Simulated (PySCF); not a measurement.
Method: PySCF with B3LYP-D3(BJ)/def2-TZVP // BP86-D3(BJ)/def2-SVP. Isolated molecules, 0 K electronic values unless said otherwise. One relaxed conformer stands for a flexible species; it need not be the lowest. B3LYP has the VWN-RPA correlation part, as in Gaussian. 

Reference species: [Zn(OCH3)(Cl)] (neutral, multiplicity 1).

```yaml
coordination_number: 2
charge on the central atom (meta-Löwdin): 1.26 e
```

Changed species: [Zn(OCH3)(SH)] (Y = SH; the reference has Y = Cl).

### Question
Give the shifts of the coordination number and charge on the central atom (meta-Löwdin).

### Answer
the coordination number hardly moves; the charge on the central atom (meta-Löwdin) falls by 0.08 e, to 1.18 e.
